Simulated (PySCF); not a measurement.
ClF₂H₃InN, neutral, multiplicity 1. Atoms are numbered in the order given.

```xyz
8

In     0.2050    -0.1469     0.0000
F      0.7326    -1.0424     1.6871
F      0.7326    -1.0424    -1.6871
Cl    -0.1811     2.1808     0.0000
N     -1.9202    -1.0622     0.0000
H     -2.6761    -0.3642     0.0000
H     -2.0184    -1.6555    -0.8359
H     -2.0184    -1.6555     0.8359
```
Charge 0, spin multiplicity 1.

Geometry optimised at PBE-D3(BJ)/def2-SVP. The structure was generated by enumeration; whether it is a known compound was not checked. The def2 effective core potentials stand for the cores of In; spin–orbit coupling is left out.

Method: PBE-D3(BJ)/def2-SVP (PySCF 2.14.0).

Frequencies are harmonic and unscaled.

```json
[
 {"mode": "1", "ν (cm⁻¹)": "47", "IR (km/mol)": "3.3", "moving atoms (share of kinetic energy)": "F 42 %, N 31 %, H 20 %"},
 {"mode": "2", "ν (cm⁻¹)": "55", "IR (km/mol)": "3.8", "moving atoms (share of kinetic energy)": "N 43 %, Cl 22 %, H 21 %, In 8 %"},
 {"mode": "3", "ν (cm⁻¹)": "97", "IR (km/mol)": "9.0", "moving atoms (share of kinetic energy)": "F 50 %, Cl 33 %, In 15 %"},
 {"mode": "4", "ν (cm⁻¹)": "118", "IR (km/mol)": "23.1", "moving atoms (share of kinetic energy)": "F 85 %, In 10 %"},
 {"mode": "5", "ν (cm⁻¹)": "133", "IR (km/mol)": "47.3", "moving atoms (share of kinetic energy)": "F 60 %, In 27 %, Cl 9 %"},
 {"mode": "6", "ν (cm⁻¹)": "155", "IR (km/mol)": "0.2", "moving atoms (share of kinetic energy)": "H 98 %"},
 {"mode": "7", "ν (cm⁻¹)": "337", "IR (km/mol)": "6.1", "moving atoms (share of kinetic energy)": "N 69 %, H 17 %, In 12 %"},
 {"mode": "8", "ν (cm⁻¹)": "353", "IR (km/mol)": "25.2", "moving atoms (share of kinetic energy)": "Cl 78 %, In 18 %"},
 {"mode": "9", "ν (cm⁻¹)": "557", "IR (km/mol)": "5.5", "moving atoms (share of kinetic energy)": "H 56 %, F 32 %, N 11 %"},
 {"mode": "10", "ν (cm⁻¹)": "559", "IR (km/mol)": "5.5", "moving atoms (share of kinetic energy)": "H 68 %, F 17 %, N 14 %"},
 {"mode": "11", "ν (cm⁻¹)": "573", "IR (km/mol)": "81.5", "moving atoms (share of kinetic energy)": "F 59 %, H 27 %, In 10 %"},
 {"mode": "12", "ν (cm⁻¹)": "597", "IR (km/mol)": "88.0", "moving atoms (share of kinetic energy)": "F 65 %, In 19 %, H 14 %"},
 {"mode": "13", "ν (cm⁻¹)": "1105", "IR (km/mol)": "146.8", "moving atoms (share of kinetic energy)": "H 82 %, N 18 %"},
 {"mode": "14", "ν (cm⁻¹)": "1565", "IR (km/mol)": "24.7", "moving atoms (share of kinetic energy)": "H 95 %"},
 {"mode": "15", "ν (cm⁻¹)": "1572", "IR (km/mol)": "23.6", "moving atoms (share of kinetic energy)": "H 95 %"},
 {"mode": "16", "ν (cm⁻¹)": "3382", "IR (km/mol)": "22.4", "moving atoms (share of kinetic energy)": "H 98 %"},
 {"mode": "17", "ν (cm⁻¹)": "3514", "IR (km/mol)": "58.9", "moving atoms (share of kinetic energy)": "H 92 %, N 8 %"},
 {"mode": "18", "ν (cm⁻¹)": "3521", "IR (km/mol)": "53.4", "moving atoms (share of kinetic energy)": "H 92 %, N 8 %"}
]
```
